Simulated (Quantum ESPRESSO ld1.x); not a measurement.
Input (ld1.x (Quantum ESPRESSO 7.5)):

```
 &input
    zed=66.0,
    iswitch=1,
    rel=1,
    lsd=1,
    dft='PZ',
    config='[Ne] 3s1.5 3p6 4p0.5 4s0 3d0',
    verbosity='high',
    prefix='ld1',
    max_out_wfc=37,
    file_charge='ld1.rho',
 /
```

Command: `OMP_NUM_THREADS=1 ld1.x < ld1.in > ld1.out`

Standard output:

```
     Program LD1 v.7.5 starts

     --------------------------- All-electron run ----------------------------

     scalar relativistic calculation

     atomic number is 66.00
     dft =PZ   lsd =1 sic =0 latt =0  beta=0.20 tr2=1.0E-14
     Exchange-correlation= PZ
                           (   1   1   0   0   0   0   0)
     mesh =2101 r(mesh) = 100.51885 a.u. xmin = -8.00 dx = 0.00800
     1 Ry =  13.60569312 eV, c = 137.03599908

     n l     nl                  e(Ry)          e(Ha)          e(eV)
     1 0     1S 1( 1.00)   -4174.777731738   -2087.388865869 -56800.7446747
     2 0     2S 1( 1.00)    -884.081156756    -442.040578378 -12028.5369147
     2 1     2P 1( 3.00)    -811.877001500    -405.938500750 -11046.1493360
     3 0     3S 1( 1.00)    -340.651176375    -170.325588188  -4634.7953677
     3 1     3P 1( 3.00)    -318.793605424    -159.396802712  -4337.4079650
     4 1     4P 1( 0.50)    -168.624700314     -84.312350157  -2294.2559254
     4 0     4S 1( 0.00)    -177.481814176     -88.740907088  -2414.7630986
     3 2     3D 1( 0.00)    -296.265883723    -148.132941862  -4030.9026968
     1 0     1S 2( 1.00)   -4174.589627954   -2087.294813977 -56798.1853924
     2 0     2S 2( 1.00)    -883.933325593    -441.966662796 -12026.5255692
     2 1     2P 2( 3.00)    -811.727982989    -405.863991495 -11044.1218359
     3 0     3S 2( 0.50)    -340.306383333    -170.153191666  -4630.1042194
     3 1     3P 2( 3.00)    -318.452301089    -159.226150544  -4332.7642829
     4 1     4P 2( 0.00)    -168.029692612     -84.014846306  -2286.1604332
     4 0     4S 2( 0.00)    -176.880797846     -88.440398923  -2406.5858548
     3 2     3D 2( 0.00)    -295.967218807    -147.983609403  -4026.8391535

     final scf error:  7.1E-15 reached in  17 iterations

     Etot =  -19933.069955 Ry,   -9966.534978 Ha, -271203.232809 eV
     Total magnetization:    1.00 Bohr mag.

     Ekin =   21801.108271 Ry,   10900.554136 Ha,  296619.188880 eV
     Encl =  -43979.869387 Ry,  -21989.934693 Ha, -598376.606463 eV
     Eh   =    2532.422659 Ry,    1266.211330 Ha,   34455.365562 eV
     Exc  =    -286.731499 Ry,    -143.365750 Ha,   -3901.180789 eV

     normalization and overlap integrals

     s(1S/1S) =  1.000000  <r> =   0.0211  <r2> =    0.0006  r(max) =   0.0134
     s(1S/2S) = -0.024776
     s(1S/3S) = -0.011657
     s(1S/4S) = -0.007003
     s(2S/2S) =  1.000000  <r> =   0.0890  <r2> =    0.0093  r(max) =   0.0756
     s(2S/3S) = -0.007391
     s(2S/4S) = -0.004177
     s(2P/2P) =  1.000000  <r> =   0.0786  <r2> =    0.0075  r(max) =   0.0614
     s(2P/3P) = -0.005972
     s(2P/4P) = -0.003273
     s(3S/3S) =  1.000000  <r> =   0.2175  <r2> =    0.0539  r(max) =   0.2056
     s(3S/4S) = -0.003233
     s(3P/3P) =  1.000000  <r> =   0.2127  <r2> =    0.0522  r(max) =   0.1992
     s(3P/4P) = -0.002885
     s(4P/4P) =  1.000000  <r> =   0.4125  <r2> =    0.1928  r(max) =   0.4158
     s(4S/4S) =  1.000000  <r> =   0.4110  <r2> =    0.1900  r(max) =   0.4124
     s(3D/3D) =  1.000000  <r> =   0.1878  <r2> =    0.0407  r(max) =   0.1579
     s(1S/1S) =  1.000000  <r> =   0.0211  <r2> =    0.0006  r(max) =   0.0134
     s(1S/2S) = -0.024776
     s(1S/3S) = -0.011657
     s(1S/4S) = -0.007012
     s(2S/2S) =  1.000000  <r> =   0.0890  <r2> =    0.0093  r(max) =   0.0756
     s(2S/3S) = -0.007391
     s(2S/4S) = -0.004182
     s(2P/2P) =  1.000000  <r> =   0.0786  <r2> =    0.0075  r(max) =   0.0614
     s(2P/3P) = -0.005973
     s(2P/4P) = -0.003277
     s(3S/3S) =  1.000000  <r> =   0.2175  <r2> =    0.0539  r(max) =   0.2056
     s(3S/4S) = -0.003237
     s(3P/3P) =  1.000000  <r> =   0.2126  <r2> =    0.0522  r(max) =   0.1992
     s(3P/4P) = -0.002889
     s(4P/4P) =  1.000000  <r> =   0.4122  <r2> =    0.1926  r(max) =   0.4158
     s(4S/4S) =  1.000000  <r> =   0.4108  <r2> =    0.1898  r(max) =   0.4124
     s(3D/3D) =  1.000000  <r> =   0.1877  <r2> =    0.0407  r(max) =   0.1579

     ------------------------ End of All-electron run ------------------------
```

Run on one thread of a shared host, so times are rough (Intel(R) Xeon(R) Processor @ 2.60GHz): 0.68 s of CPU time, 0.71 s wall, 17 iterations on 2101 mesh points.
